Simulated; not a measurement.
Values are calculated unless marked as measured or tabulated.
These are the eigenvalues of the occupied orbitals of an atom or ion with whole-number occupations (eV). Level of theory: Dirac Kohn-Sham, PBE, spin-unpolarised, spherical densities, point nucleus (a radial shooting solver on a logarithmic mesh with Libxc functionals).

| orbital | eigenvalue |
|---|---|
| 1s1/2 | -139019.7 |
| 2s1/2 | -26750.99 |
| 2p1/2 | -25840.00 |
| 2p3/2 | -20282.41 |
| 3s1/2 | -6941.493 |
| 3p1/2 | -6530.446 |
| 3p3/2 | -5225.107 |
| 3d3/2 | -4599.828 |
| 3d5/2 | -4347.584 |
| 4s1/2 | -1876.413 |
| 4p1/2 | -1687.873 |
| 4p3/2 | -1335.102 |
| 4d3/2 | -1043.278 |
| 4d5/2 | -980.4232 |
| 4f5/2 | -595.9680 |
| 4f7/2 | -578.6210 |
| 5s1/2 | -465.7381 |
| 5p1/2 | -388.7356 |
| 5p3/2 | -298.0223 |
| 5d3/2 | -186.5941 |
| 5d5/2 | -173.0790 |
| 6s1/2 | -102.2193 |
| 6p1/2 | -78.5260 |
| 6p3/2 | -62.7136 |
| 5f5/2 | -50.9911 |
| 5f7/2 | -48.9682 |

Which element is it, and in what charge state? The configuration may be excited. Open shells, if any, are shared by 2j + 1.

Answer. Z = 99, einsteinium, charge +4: Es4+ in [Rn] 5f9. The list shows which subshells hold electrons but not how many an open one holds; the 1s level, -5108.9 hartree, gives Z - s = 101.1 by -(Z - s)^2/2, which with screening and relativity narrows Z to a few neighbours, and the depths of the outer levels then fix element, charge and occupations together.

The run behind this took 0.25 s of wall time on one thread (processor not recorded).
